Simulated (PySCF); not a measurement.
Work out the structure from these simulated measurements.

Formula: C5H8F3PS.

| Quantity | Value |
| --- | --- |
| Rotational structure | rotational constants A, B, C: 1.515, 0.521, 0.496 GHz [PBE0-D3(BJ)/def2-SVP] |
| Valence photoelectron | vertical ionisation energy: 8.82 eV [ΔSCF CAM-B3LYP/def2-SVPD] |
| Dipole | 4.02 D [CAM-B3LYP/def2-SVPD] |
| 13C NMR | chemical shifts (computed TMS as zero) by class: 167.8 (1 C), 135.0 (1 C), 33.2 (1 C), 17.8 (1 C), 14.3 (1 C) ppm [GIAO B3LYP/pcSseg-1] |
| Polarisability | 110.2 au [CAM-B3LYP/def2-SVPD] |
| Triplet | lowest triplet excitation (Tamm–Dancoff): 4.12 eV [TDA CAM-B3LYP/def2-SVPD] |
| 1H NMR | chemical shifts (computed TMS as zero) by class: 7.62 (1 H), 2.15 (1 H), 2.06 (1 H), 1.60 (1 H), 1.37 (1 H), 1.03 (3 H) ppm [GIAO B3LYP/pcSseg-1] |

Electronic properties: PySCF, gas phase, density fitting. Levels stand in brackets. The structure is a single PBE0-D3(BJ)/def2-SVP conformer in the gas phase; no vibrational or solvent corrections. Each NMR value is the plain mean over a class of atoms that symmetry, rotation or inversion makes alike.

Question: Propose a structure and show how it fits.

Answer: Numbering: `[CH3:1][CH2:2][CH2:3][P@H:4](=[S:5])[C:6]([F:7])=[C:8]([F:9])[F:10]`. 5 carbons fall into 5 classes; from least to most shielded: =CF2 carbon [C8] (167.8 ppm), vinylic C–F carbon [C6] (135.0 ppm), sp3 carbon bound to phosphorus [C3] (33.2 ppm), chain CH2 carbon [C2] (17.8 ppm), methyl carbon [C1] (14.3 ppm). Hydrogen classes from least to most shielded: 1 H on a phosphorus bonded to 2 C, S and H, P4 (7.62 ppm), 1 H on a chain CH2 carbon, C2 (2.15 ppm), 1 H on an sp3 carbon bound to phosphorus, C3 (2.06 ppm), 1 H on a chain CH2 carbon, C2 (1.60 ppm), 1 H on an sp3 carbon bound to phosphorus, C3 (1.37 ppm), 3 H on a methyl carbon, C1 (1.03 ppm, a mean of values up to 0.7 ppm apart in this geometry). The first electron is taken from the HOMO, whose largest Löwdin shares are 0.73 on the sulfur bonded to P, 0.14 on the phosphorus bonded to 2 C, S and H and 0.05 on the sp3 carbon bound to phosphorus. The optimised geometry has point group C1 and is an asymmetric top. Structure: `CCC[P@H](=S)C(F)=C(F)F`. Computed isomers that give other values at the same levels: `C/C=C/[P@@](C)(=S)C(F)(F)F` (rotational constant A: 1.197 GHz; this holds for the one conformer computed); `CSCP(C)C(F)=C(F)F` (rotational constant A: 1.136 GHz; this holds for the one conformer computed). The assignments are read from this structure; whether some other isomer fits the data as well wasn't checked. The mirror image fits equally.

Conformer computed: `[CH3:1][CH2:2][CH2:3][P@H:4](=[S:5])[C:6]([F:7])=[C:8]([F:9])[F:10]`: C1–C2–C3–P4 -64°, C2–C3–P4–S5 -44°, C3–P4–C6–F7 49°.

Wall-clock times with 18 atoms in the input: B3LYP/pcSseg-1 NMR shielding, 42 s; PBE0-D3(BJ)/def2-SVP geometry optimisation (3 runs), 4.1 to 7.2 min each; TDDFT CAM-B3LYP/def2-SVPD, 7.4 min. They ran on one thread of Arm Neoverse N1 or Arm Neoverse V2. The times give a sense of scale, and aren't a controlled comparison. The hosts were shared, so the times are rough.
